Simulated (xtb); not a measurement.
C3H7ClOSi, SMILES Cl[SiH2]CCC=O. All values are semi-empirical tight-binding results from xtb (GFN2-xTB unless named), good for trends rather than for accurate numbers. Geometry: GFN2-xTB. This is a generated structure with no PubChem entry under its InChIKey; it may be hypothetical. Other conformers were not sampled.

```json
{
 "orbital_gap": "3.09 eV",
 "dipole_moment": "5.09 D",
 "zero_point_energy": "57.5 kcal/mol",
 "G − E(el) at 298.15 K (modified RRHO)": "36.9 kcal/mol",
 "static polarisability (D4 model)": "80.9 bohr³",
 "solvation energy, GFN2-xTB/ALPB(water)": "-3.0 kcal/mol",
 "solvation energy, GFN2-xTB/ALPB(hexane)": "-5.4 kcal/mol"
}
```
